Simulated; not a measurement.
An input meant for WO₃F²⁻, that is [WO3F]- with one electron more (charge -2, doublet).

```yaml
crystal:
  periodic: [false, false, false]
  atoms:
    - {symbol: W, position_ang: [0.028422, 0.049026, 0.020535]}
    - {symbol: O, position_ang: [0.064451, 0.029181, 3.885355]}
    - {symbol: O, position_ang: [3.668060, 0.091053, -1.279266]}
    - {symbol: O, position_ang: [-1.792089, 3.227731, -1.212266]}
    - {symbol: F, position_ang: [-1.968822, -3.397012, -1.414379]}
basis:
  gaussian: {orbitals: def2-SVPD}
total_charge: -2
magnetization: {spin_polarized: true, initial_magnetization: 1}
hamiltonian: {xc: {name: LC-wPBE}}
scf: {lower_state_search: off}
```

```sh
$ dft run in.yaml --threads 4 --pin off --events-out ev --progress --plain --max-ram 3916MiB
```

Output, abridged:

```
Functional definition: LC-wPBE
1056 factors; their error is unknown
444 factors; integrals over basis functions are off by at most 3.7e-5 eV
mean field evaluation 1: about -10556.9597 eV, gradient 8.0e1 eV
mean field evaluation 2: about -9541.6190 eV, gradient 2.8e2 eV
mean field evaluation 4: about -10074.9357 eV, gradient 2.7e2 eV
mean field evaluation 8: about -10647.9636 eV, gradient 1.3e1 eV
mean field evaluation 16: about -10654.1227 eV, gradient 1.1e1 eV
mean field evaluation 32: about -10654.8445 eV, gradient 4.8e-3 eV
mean field -10654.84486837 eV, -391.5583267993 hartree, gradient 1.9e-6 eV, S^2 5.034537; 0 other end points of the search recorded, 0 dependent functions left out
reference -10654.84486838 eV, -391.5583267996 hartree; 25, 24 occupied and 102, 103 virtual orbitals, 1056 factors
Total energy: -10654.84486838 eV, -391.5583267996 hartree
Checks for a lower state left out: stability, starts, cluster_reference, orbital_swaps, neighbouring_geometries, increment
```

In this input the geometry is stretched to more than twice its size. Self-consistency was reached. The result belongs to that input, not to the species as meant.

In the def2 sets W takes a core potential; there is no spin–orbit coupling. LC-ωPBE has ω = 0.4 bohr⁻¹. A multiply charged anion in the gas phase is held together partly by the finite basis. The charge -2 doublet is spin-contaminated (final ⟨S²⟩ up to 5.03, 0.75 for a pure state).

Cost: the run behind this (5 atoms in its input) took 7.5 s on 4 threads of Arm Neoverse V2. The host was shared, and the program was a development build.
